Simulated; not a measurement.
A geometry relaxed with B3LYP-D3(BJ)/def2-TZVP run with an electronic-structure code, charge 1, multiplicity 1 (the closed-shell singlet; this cation's ground state is a triplet):

```xyz
3

N     -1.2381     0.0001     0.0000
C      0.0473    -0.0002     0.0000
O      1.1908     0.0001     0.0000
```

Write the SMILES and the bond lengths and angles.

`N#C[O+]` (one formal resonance form; the long N–C and short C–O bonds are closer to `[N+]=C=O`)
Bonded distances (Å): N1–C2 1.285, C2–O3 1.144. Angles (°): N1–C2–O3 180.0.
